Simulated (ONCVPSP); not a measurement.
Plane-wave convergence, ONCV potential for Fm (Z = 100)

- Element: Fm (Z = 100)
- Generator: ONCVPSP 4.0.1
- Type: optimised norm-conserving Vanderbilt (ONCV)
- Functional: PBEsol
- Relativity: scalar-relativistic
- Frozen core: [Xe] 4f14 5d10
- Valence charge: 22
- Reference configuration: 5f11 6s2 6p6 6d1 7s2
- Partial waves: 6s+7s: rc 2.35 bohr, ncon 4, nbas 8, qcut 6.8 1/bohr, 2 projectors; 6p: rc 1.95 bohr, ncon 4, nbas 7, qcut 6 1/bohr, 2 projectors, debl 2.8 Ha; 6d: rc 3.35 bohr, ncon 4, nbas 8, qcut 4.2 1/bohr, 3 projectors, debl 3.5 Ha; 5f: rc 1.05 bohr, ncon 4, nbas 7, qcut 11.2 1/bohr, local
- Local potential: the f channel
- Core correction: Teter function, parameters optimised by the program

**Question.** For each optimised wave give the share of its norm inside rc, the residual kinetic energy above qcut (Ha) and the cutoffs (Ha) for errors of 10, 1, 0.1 and 0.01 mHa per electron.

**Answer.**

```json
{"wave": "6s", "norm inside rc": "0.989", "residual KE": "1.1e-08", "10 mHa": "8.6", "1 mHa": "12.4", "0.1 mHa": "15.2", "0.01 mHa": "17.5"}
{"wave": "7s", "norm inside rc": "0.138", "residual KE": "1.6e-08", "10 mHa": "6.6", "1 mHa": "11.8", "0.1 mHa": "15.3", "0.01 mHa": "18.0"}
{"wave": "6p", "norm inside rc": "0.788", "residual KE": "5.8e-05", "10 mHa": "9.8", "1 mHa": "14.2", "0.1 mHa": "17.3", "0.01 mHa": "36.2"}
{"wave": "p projector 2", "norm inside rc": "0.098", "residual KE": "2.5e-04", "10 mHa": "10.5", "1 mHa": "15.8", "0.1 mHa": "24.2", "0.01 mHa": "46.8"}
{"wave": "6d", "norm inside rc": "0.628", "residual KE": "1.5e-06", "10 mHa": "4.3", "1 mHa": "5.8", "0.1 mHa": "7.0", "0.01 mHa": "8.1"}
{"wave": "d projector 2", "norm inside rc": "0.183", "residual KE": "5.5e-04", "10 mHa": "6.6", "1 mHa": "7.9", "0.1 mHa": "18.2", "0.01 mHa": "26.9"}
{"wave": "d projector 3", "norm inside rc": "0.140", "residual KE": "1.2e-01", "10 mHa": "10.1", "1 mHa": "13.8", "0.1 mHa": "29.7", "0.01 mHa": "34.0"}
{"wave": "5f", "norm inside rc": "0.565", "residual KE": "8.9e-03", "10 mHa": "62.2", "1 mHa": "155.4", "0.1 mHa": "187.1", "0.01 mHa": "250.0"}
```

The occupied waves need 155 Ha and 187 Ha for 1 and 0.1 mHa. Note: ghosts flagged at negative energy: s at -407.2 eV, p at -86.6 eV; GHOST(+) flagged for d at 137.4 eV. A true bound ghost makes a file unfit for plane-wave use. 1 of 4 tests not solved or not reliable.

Timing: the ONCVPSP run behind this took 13 s of wall time on one thread (processor not recorded).
